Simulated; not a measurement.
All-electron atom: Ca2+ in [Ar]. Calculated with a radial shooting solver on a logarithmic mesh with Libxc functionals: scalar-relativistic Kohn-Sham, SCAN, spin-polarised, spherical densities, finite nucleus; meta-GGA in the generalised Kohn-Sham scheme; Fermi nuclear charge, rms radius 3.4776 fm.

Local quantities along the radius. ELF = 1/(1 + alpha^2) is the electron localisation function; alpha = (tau - tau_W)/tau_unif compares the Pauli kinetic energy density with that of the uniform gas (summed over spins). tau is taken from the large components.

```
   r/bohr * ELF (the largest magnitude, 1, reaches the edge; | marks zero)
 0.002501 |                                                      *
 0.003179 |                                                      *
 0.004009 |                                                      *
 0.005097 |                                                      *
 0.006428 |                                                      *
 0.008171 |                                                      *
  0.01031 |                                                      *
   0.0131 |                                                      *
  0.01652 |                                                      *
    0.021 |                                                      *
  0.02649 |                                                      *
  0.03367 |                                                      *
  0.04246 |                                                     *
  0.05398 |                                                    *
  0.06808 |                                              *
  0.08654 |                              *
   0.1091 |                *
   0.1387 |              *
    0.175 |                         *
   0.2224 |                                        *
   0.2805 |                                              *
   0.3566 |                                             *
   0.4533 |                            *
   0.5717 |      *
   0.7268 |            *
   0.9166 |                                         *
    1.165 |                                                *
    1.469 |                                              *
    1.868 |                                      *
    2.356 |                   *
    2.995 |  *
    3.777 *
```

On this mesh the ELF has minima near r = 0.12, 0.64 bohr, which separate the shells, and maxima near 0.32 (0.85), 1.2 (0.89).

The run behind this took 0.19 s of wall time on one thread of Arm Neoverse N1. The host was shared, so the time is rough.
